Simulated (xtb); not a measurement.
A geometry relaxed with GFN2-xTB in xtb, charge 0, multiplicity 1:

```xyz
7

N      1.5840     0.1187     0.3601
C      0.4182    -0.1034     0.0341
C     -0.9517     0.3174    -0.0427
O     -0.4440    -0.9583    -0.5155
H      2.2546    -0.6186     0.1622
H     -1.2705     0.9922    -0.8260
H     -1.5907     0.2520     0.8278
```

**Question.** Write the SMILES and the bond lengths and angles.

**Answer.** `[H]/N=C1/CO1`
Bonds (Å): N1–C2 1.231, N1–H5 1.016, C2–C3 1.435, C2–O4 1.333, C3–O4 1.452, C3–H6 1.082, C3–H7 1.082. Angles (°): C2–N1–H5 116.3, N1–C2–C3 149.9, N1–C2–O4 146.9, C3–C2–O4 63.2, C2–C3–O4 55.0, C2–C3–H6 120.2, C2–C3–H7 120.2, O4–C3–H6 114.5, O4–C3–H7 114.5, H6–C3–H7 116.5, C2–O4–C3 61.9.
